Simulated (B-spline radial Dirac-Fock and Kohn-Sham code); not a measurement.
**X-ray scattering factor of Hs⁶⁵⁺**

System: the Hs⁶⁵⁺ ion, configuration [Kr] 4d7 (predicted ground configuration).

The run's input, task.json:

```json
{"items": [{
  "Z": 108,
  "q": 65,
  "cfg": [[1, 0, 2], [2, 0, 2], [2, 1, 6], [3, 0, 2], [3, 1, 6], [3, 2, 10], [4, 0, 2], [4, 1, 6], [4, 2, 7]],
  "A": 269,
  "rrms": 5.9666,
  "do": ["scatter"],
  "s": [0.0, 0.05, 0.06, 0.08, 0.1, 0.12, 0.15, 0.18, 0.23, 0.28, 0.34, 0.42, 0.52, 0.64, 0.78, 0.96, 1.18, 1.46, 1.79, 2.21, 2.71, 3.34, 4.11],
  "pz": [0, 0.1, 0.15, 0.21, 0.31, 0.45, 0.66, 0.96, 1.4, 2.0, 3.0, 4.3, 6.3, 9.2, 13.0, 19.0, 28.0, 41.0, 60.0, 88.0, 130.0],
  "hv_scatter": [1000, 2000, 5000, 17479.3, 20000, 30000, 200000, 500000]
}]}
```

Run with: `python xray_run.py task.json out`

Level of theory: configuration-average Dirac-Fock orbitals; a B-spline atomic structure program. f₀ is the Fourier transform of the spherical electron density, S the Waller-Hartree incoherent function, and s = sin θ/λ.

```
s (Å⁻¹)      f₀       S
      0  43.000   0.000
   0.05  42.976   0.021
   0.06  42.965   0.030
   0.08  42.938   0.054
    0.1  42.902   0.084
   0.12  42.860   0.121
   0.15  42.781   0.189
   0.18  42.685   0.271
   0.23  42.488   0.440
   0.28  42.244   0.647
   0.34  41.893   0.944
   0.42  41.330   1.415
   0.52  40.483   2.111
   0.64  39.281   3.075
   0.78  37.667   4.330
   0.96  35.348   6.060
   1.18  32.316   8.217
   1.46  28.463  10.862
   1.79  24.352  13.725
   2.21  20.197  16.986
   2.71  16.786  20.354
   3.34  13.987  23.759
   4.11  11.415  26.854
```

f₀ starts at the number of electrons, 43, and has fallen to half at s ≈ 2.08 Å⁻¹. The sum of ⟨r²⟩ over the electrons is 1.327 bohr².

Values without a named source are computed, but for edge energies of neutral atoms, which are taken from tables.
